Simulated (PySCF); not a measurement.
## Bonding in In(NHMe2)Me3

In(NHMe2)Me3, C₅H₁₆InN.
Geometry (PBE0-D3(BJ)/def2-SVP, Å), atoms numbered from 1 in this order:
```
atom  x, y, z in Å
In1   -0.2214   -0.0208   -1.1337
N2    -0.1872   -0.0076    1.2899
C3     0.3262    1.2520    1.8079
C4     0.5130   -1.1743    1.8074
H5    -1.1783   -0.0854    1.5167
H6    -0.2708    2.0857    1.4136
H7     1.3632    1.3885    1.4670
H8     0.3172    1.2919    2.9130
H9     0.5033   -1.2191    2.9124
H10    0.0528   -2.0889    1.4085
H11    1.5602   -1.1482    1.4717
C12    1.9469   -0.0334   -1.4158
H13    2.1934    0.0540   -2.4859
H14    2.4002   -0.9678   -1.0492
H15    2.4276    0.8136   -0.9003
C16   -1.3205    1.8564   -1.3742
H17   -2.1939    1.9001   -0.7031
H18   -1.6993    1.9459   -2.4046
H19   -0.6861    2.7346   -1.1764
C20   -1.3395   -1.8940   -1.3158
H21   -2.1971   -1.9163   -0.6234
H22   -0.7085   -2.7734   -1.1129
H23   -1.7442   -2.0040   -2.3344
```

Bond orders from the PBE0/pcSseg-1 (def2-TZVP on In) density (PySCF). Isolated species at its PBE0-D3(BJ)/def2-SVP geometry, gas phase. Atoms past krypton carry effective core potentials; spin–orbit coupling is left out.

Task: Set the Mayer orders of the bonds between heavy atoms beside their lengths.

Result: 
```tsv
bond	length (Å)	Mayer order
In1–N2	2.424	0.212
In1–C12	2.187	0.951
In1–C16	2.189	0.937
In1–C20	2.189	0.940
N2–C3	1.456	0.963
N2–C4	1.456	0.964
```

Task: And the bonds to hydrogen?

Result: H–N: 0.91 (1 bond); C–H: 0.94 to 0.96 (15 bonds).

Task: Sum the orders of all bonds at each heavy atom with more than one neighbour.

Result: In1 3.040, N2 3.046, C3 3.838, C4 3.839, C12 3.770, C16 3.764, C20 3.766. Orders between atoms that aren't bonded are not in these sums.

The Mayer order sums products of elements of PS (density times overlap matrix) between the two atoms' basis functions, so it depends on the basis set.

Cost: the PBE0/pcSseg-1 In:def2-TZVP NMR shielding run behind this (23 atoms in its input) took 3.5 min of wall time on one thread of Intel Xeon at 2.5 GHz, with a peak memory of 1.3 GiB. The host was shared with other jobs, which can slow a run.
